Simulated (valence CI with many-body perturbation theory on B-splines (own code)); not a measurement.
**Md86+: calculated level list**

Method: relativistic CI+MBPT: five valence electrons over a frozen Dirac-Fock core [Ne], a basis of 11 s, 11 p, 10 d, 8 f, 5 g, 2 h functions for each j, with the one-electron correlation potential Σ1 (screened to all orders), the two-electron term Σ2, the three-electron term Σ3, Breit, model QED; selected single and double excitations, second order for the rest, scaled by the run's own slope (own B-spline code, finite nucleus).

No measured spectrum was set against this ion. As an estimate, large intervals hold to a few tenths of a per cent, small ones and those within an open d or f shell to about a per cent. Among the levels kept, up to 3500 cm⁻¹ of a level comes from second order outside the variational space, and about a tenth of that is noise between levels of different J, which matters for small intervals.

Levels 46 to 90 of 175, with energies above the lowest level, (3s^2 3p1/2^2 3p3/2) J=3/2. "Leading %" is the weight of the configuration and term that name the level; weights of strongly mixed levels are sums over their largest components and can fall short. In the jj column 3d3/2^4 stands for four electrons in 3d with j = 3/2. Lifetimes count E1, E2, E3, M1 and M2 decay at the calculated energies, and are blank where another channel may lead or the interval is too uncertain; long ones can be off by a factor of two.

| No. | Configuration | Term | J | E (× 10³ cm⁻¹) | Leading % | Lifetime | Leading jj | g |
| --- | --- | --- | --- | --- | --- | --- | --- | --- |
| 46 | 3s3p³3d | ²P° | 3/2 | 21909 | 25 | 101 fs | 3s 3p1/2^2 3p3/2 3d5/2 (77 %) | 1.341 |
| 47 | 3s²3p3d² | ⁴G° | 5/2 | 21935 | 13 | 167 fs | 3s^2 3p1/2 3d3/2 3d5/2 (61 %) | 1.048 |
| 48 | 3s²3p3d² | ⁴D° | 3/2 | 21967 | 43 | 341 fs | 3s^2 3p1/2 3d3/2 3d5/2 (96 %) | 1.124 |
| 49 | 3s²3p3d² | ²H° | 9/2 | 22000 | 56 | 604 fs | 3s^2 3p1/2 3d3/2 3d5/2 (99 %) | 0.988 |
| 50 | 3s²3p3d² | ⁴P° | 1/2 | 22014 | 43 | 486 fs | 3s^2 3p1/2 3d3/2 3d5/2 (88 %) | 1.649 |
| 51 | 3s²3p3d² | ⁴D° | 5/2 | 22513 | 13 | 10.0 fs | 3s^2 3p1/2 3d3/2 3d5/2 (68 %) | 1.132 |
| 52 | 3s²3p3d² | ²F° | 7/2 | 22527 | 40 | 11.7 fs | 3s^2 3p1/2 3d3/2 3d5/2 (81 %) | 1.098 |
| 53 | 3s²3p3d² | ²P° | 3/2 | 22619 | 22 | 10.0 fs | 3s^2 3p1/2 3d3/2 3d5/2 (75 %) | 1.295 |
| 54 | 3s3p²3d² | ⁴F | 7/2 | 24275 | 30 | 634 fs | 3s 3p1/2^2 3d3/2 3d5/2 (99 %) | 1.189 |
| 55 | 3s3p²3d² | ⁴F | 5/2 | 24315 | 24 | 606 fs | 3s 3p1/2^2 3d3/2 3d5/2 (100 %) | 1.147 |
| 56 | 3s3p²3d² | ⁴P | 3/2 | 24406 | 30 | 574 fs | 3s 3p1/2^2 3d3/2 3d5/2 (100 %) | 1.530 |
| 57 | 3s3p²3d² | ²G | 9/2 | 24479 | 31 | 574 fs | 3s 3p1/2^2 3d3/2 3d5/2 (99 %) | 1.143 |
| 58 | 3s3p²3d² | ²F | 5/2 | 24519 | 25 | 574 fs | 3s 3p1/2^2 3d3/2 3d5/2 (99 %) | 1.093 |
| 59 | 3s3p²3d² | ²G | 7/2 | 24586 | 35 | 569 fs | 3s 3p1/2^2 3d3/2 3d5/2 (100 %) | 0.924 |
| 60 | 3s3p²3d² | ²P | 3/2 | 24622 | 23 | 559 fs | 3s 3p1/2^2 3d3/2 3d5/2 (99 %) | 1.094 |
| 61 | 3s3p²3d² | ²P | 1/2 | 24694 | 34 | 532 fs | 3s 3p1/2^2 3d3/2 3d5/2 (99 %) | 1.275 |
| 62 | 3s²3p3d² | ⁴D° | 7/2 | 24808 | 40 | 278 fs | 3s^2 3p1/2 3d5/2^2 (98 %) | 1.228 |
| 63 | 3s²3p3d² | ²G° | 9/2 | 24855 | 37 | 331 fs | 3s^2 3p1/2 3d5/2^2 (100 %) | 1.110 |
| 64 | 3s²3p3d² | ²P° | 3/2 | 24943 | 29 | 262 fs | 3s^2 3p1/2 3d5/2^2 (99 %) | 1.294 |
| 65 | 3s²3p3d² | ²F° | 5/2 | 24969 | 39 | 287 fs | 3s^2 3p1/2 3d5/2^2 (99 %) | 1.071 |
| 66 | 3s²3p3d² | ²P° | 1/2 | 25273 | 70 | 248 fs | 3s^2 3p1/2 3d5/2^2 (99 %) | 0.627 |
| 67 | 3s²3p³ | ²P° | 3/2 | 27169 | 50 | 5.42 ps | 3s^2 3p3/2^3 (99 %) | 1.302 |
| 68 | 3s3p²3d² | ⁴F | 9/2 | 27188 | 35 | 335 fs | 3s 3p1/2^2 3d5/2^2 (99 %) | 1.258 |
| 69 | 3s3p²3d² | ⁴P | 5/2 | 27368 | 23 | 298 fs | 3s 3p1/2^2 3d5/2^2 (100 %) | 1.333 |
| 70 | 3s3p²3d² | ²F | 7/2 | 27447 | 27 | 322 fs | 3s 3p1/2^2 3d5/2^2 (99 %) | 1.080 |
| 71 | 3s3p²3d² | ²D | 3/2 | 27519 | 27 | 289 fs | 3s 3p1/2^2 3d5/2^2 (99 %) | 1.038 |
| 72 | 3s3p²3d² | ⁴P | 1/2 | 27741 | 42 | 260 fs | 3s 3p1/2^2 3d5/2^2 (99 %) | 1.959 |
| 73 | 3s3p⁴ | ⁴P | 3/2 | 29261 | 65 | 59.8 fs | 3s 3p1/2 3p3/2^3 (81 %) | 1.457 |
| 74 | 3s3p⁴ | ²D | 5/2 | 29514 | 57 | 54.8 fs | 3s 3p1/2 3p3/2^3 (84 %) | 1.278 |
| 75 | 3s3p⁴ | ²P | 1/2 | 29703 | 37 | 41.0 fs | 3s 3p1/2 3p3/2^3 (57 %) | 1.487 |
| 76 | 3s3p⁴ | ²P | 3/2 | 29744 | 31 | 22.6 fs | 3s 3p1/2 3p3/2^3 (69 %) | 1.185 |
| 77 | 3s²3p²3d | ²F | 7/2 | 30051 | 40 | 29.4 fs | 3s^2 3p3/2^2 3d3/2 (99 %) | 1.079 |
| 78 | 3s²3p²3d | ⁴D | 5/2 | 30119 | 23 | 16.8 fs | 3s^2 3p3/2^2 3d3/2 (85 %) | 1.141 |
| 79 | 3s²3p²3d | ⁴D | 3/2 | 30223 | 24 | 14.2 fs | 3s^2 3p3/2^2 3d3/2 (76 %) | 1.105 |
| 80 | 3s²3p²3d | ⁴P | 1/2 | 30275 | 31 | 8.75 fs | 3s^2 3p3/2^2 3d3/2 (57 %) | 1.628 |
| 81 | 3s²3p²3d | ²D | 3/2 | 30384 | 48 | 11.8 fs | 3s^2 3p3/2^2 3d3/2 (73 %) | 0.833 |
| 82 | 3s3p³3d | ⁶D° | 3/2 | 31698 | 30 | 119 fs | 3s 3p1/2 3p3/2^2 3d3/2 (88 %) | 1.247 |
| 83 | 3s3p³3d | ⁶D° | 1/2 | 31793 | 47 | 77.9 fs | 3s 3p1/2 3p3/2^2 3d3/2 (98 %) | 2.156 |
| 84 | 3s3p³3d | ⁴F° | 5/2 | 31830 | 36 | 93.5 fs | 3s 3p1/2 3p3/2^2 3d3/2 (97 %) | 1.186 |
| 85 | 3s3p³3d | ⁴G° | 7/2 | 31969 | 37 | 59.6 fs | 3s 3p1/2 3p3/2^2 3d3/2 (99 %) | 1.150 |
| 86 | 3s3p³3d | ²G° | 9/2 | 32129 | 49 | 72.2 fs | 3s 3p1/2 3p3/2^2 3d3/2 (99 %) | 1.130 |
| 87 | 3p⁵ | ²P° | 3/2 | 32157 | 30 | 37.7 fs | 3s 3p1/2 3p3/2^2 3d3/2 (63 %) | 1.143 |
| 88 | 3s3p³3d | ⁴F° | 3/2 | 32244 | 30 | 26.7 fs | 3s 3p1/2 3p3/2^2 3d3/2 (78 %) | 0.991 |
| 89 | 3s3p³3d | ²F° | 7/2 | 32327 | 29 | 28.3 fs | 3s 3p1/2 3p3/2^2 3d3/2 (83 %) | 1.152 |
| 90 | 3s3p³3d | ⁴D° | 1/2 | 32360 | 45 | 30.0 fs | 3s 3p1/2 3p3/2^2 3d3/2 (77 %) | 0.517 |

Timing: the calculation behind this took 2.5 min on one thread of Arm Neoverse V1. The host was shared with other jobs, which can slow a run.
